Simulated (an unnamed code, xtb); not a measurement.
System: sum formula YOBr, charge 0, multiplicity 1. SMILES: [Y]([Br])=[O]

Atoms: Y1, O2, Br3. Bonds: Y1-O2, Y1-Br3.

Optimised bond lengths (Å) and angles (degrees) at several levels: GFN-FF with xtb; B3LYP-D3(BJ)/def2-TZVP with the unnamed code; PBE0/def2-TZVP with the unnamed code.

```tsv
coordinate	GFN-FF	B3LYP-D3(BJ)/def2-TZVP	PBE0/def2-TZVP
Y1-O2	1.901	1.809	1.794
Y1-Br3	2.492	2.684	2.666
O2-Y1-Br3	179.8	119.4	119.6
```
